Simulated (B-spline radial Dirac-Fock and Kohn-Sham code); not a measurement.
# Form factor and incoherent scattering function of Mt³³⁺

System: Mt³³⁺ in the configuration 1s2 2s2 2p6 3s2 3p6 3d10 4s2 4p6 4d10 4f14 5s2 5p6 5d8 (predicted ground configuration).

The computed values come from a radial atomic solver: Dirac-Fock orbitals of the configuration average with a finite nucleus. f₀ is the Fourier transform of the spherical electron density, S the Waller-Hartree incoherent function, and s = sin θ/λ. The electron scattering factor follows from the Mott-Bethe formula f_e = 0.023934 Å⁻¹·(Z − f₀)/s².

```csv
s (Å⁻¹),f₀,S,f_e (Å)
0,76.000,0.000,–
0.05,75.854,0.119,317.328
0.1,75.419,0.470,80.374
0.15,74.703,1.038,36.482
0.2,73.724,1.801,21.108
0.25,72.500,2.731,13.977
0.3,71.057,3.794,10.090
0.35,69.423,4.958,7.733
0.4,67.629,6.193,6.189
0.45,65.707,7.470,5.117
0.5,63.688,8.767,4.338
0.6,59.487,11.358,3.292
0.7,55.254,13.888,2.625
0.8,51.169,16.336,2.163
0.9,47.358,18.706,1.821
1,43.888,21.002,1.558
1.1,40.780,23.216,1.349
1.2,38.018,25.332,1.180
1.4,33.371,29.204,0.924
1.6,29.582,32.556,0.742
1.8,26.364,35.453,0.610
2,23.567,38.019,0.511
2.5,18.220,43.596,0.348
3,14.992,48.425,0.250
3.5,13.079,52.578,0.187
4,11.659,55.976,0.146
5,9.090,60.767,0.096
6,7.032,63.946,0.068
```

f₀ starts at the number of electrons, 76, and has fallen to half at s ≈ 1.20 Å⁻¹. The sum of ⟨r²⟩ over the electrons is 7.947 bohr². For an ion f_e diverges as s goes to zero, because of the net charge.
